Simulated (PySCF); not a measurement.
Predicted microwave data (PBE0-D3(BJ)/def2-SVP geometry optimisation, gas phase (PySCF 2.14.0)) for one isomer of C7H13NSi:

| Item | Value |
| --- | --- |
| Rotational constants | A = 1808, B = 1169, C = 859.2 MHz |
| Dipole components | \|μa\| = 0.81 D, \|μb\| = 0.10 D, \|μc\| = 0.60 D |
| Inertial defect | -123.72 u·Å² |
| κ | -0.35 |

**Question.** Which structure is it? (One computed conformer of each.)
A. `[CH:1]#[C:2][C@@H:3]1[CH2:4][CH2:5][CH2:6][N:7]1[SiH2:8][CH3:9]` with C6–N7–Si8–C9 170°, C2–C3–C4–C5 -85°, C3–C4–C5–C6 -39°, C4–C5–C6–N7 27°, C5–C6–N7–Si8 160°
B. `[CH3:1][CH2:2][c:3]1[cH:4][c:5]([CH3:6])[n:7]([SiH3:8])[cH:9]1` with C1–C2–C3–C4 -68°
C. `[CH3:1][C:2]#[C:3][Si:4]1([N:5]([CH3:6])[CH3:7])[CH2:8][CH2:9]1` with C3–Si4–N5–C6 -81°
D. `[CH2:1]=[C:2]([SiH2:3]/[N:4]=[CH:5]\[CH3:6])[CH:7]1[CH2:8][CH2:9]1` with C1–C2–Si3–N4 11°, C2–Si3–N4–C5 144°, C1–C2–C7–C8 155°

**Answer.** A. It is C#C[C@@H]1CCCN1[SiH2]C, an asymmetric top, point group C1. The candidates at the same level (rigid rotor, commonest isotopes):

```csv
SMILES,A (MHz),B (MHz),C (MHz),μa (D),μb (D),μc (D),Δ (u·Å²),point group,rotor
C=C([SiH2]/N=C\C)C1CC1,2818,688.9,605.3,0.99,1.08,0.78,-78.00,C1,near-prolate asymmetric top
CCc1cc(C)n([SiH3])c1,2665,800.2,652.6,1.24,0.10,0.14,-46.83,C1,asymmetric top
C#C[C@@H]1CCCN1[SiH2]C,1808,1169,859.2,0.81,0.10,0.60,-123.72,C1,asymmetric top
CC#C[Si]1(N(C)C)CC1,1659,864.0,679.8,1.01,1.32,0.01,-146.25,near Cs,asymmetric top
```

`CC#C[Si]1(N(C)C)CC1` has B 26 % too low; `C=C([SiH2]/N=C\C)C1CC1` has A 56 % too high; `CCc1cc(C)n([SiH3])c1` has A 47 % too high. No structure here is proved a minimum.

Cost: 4 timed runs behind this (PBE0-D3(BJ)/def2-SVP geometry optimisation; inputs of 22 atoms) needed 3.5 to 7.8 min of wall time each, on one thread of various Arm Neoverse processors. The hosts were shared with other jobs, which can slow a run.
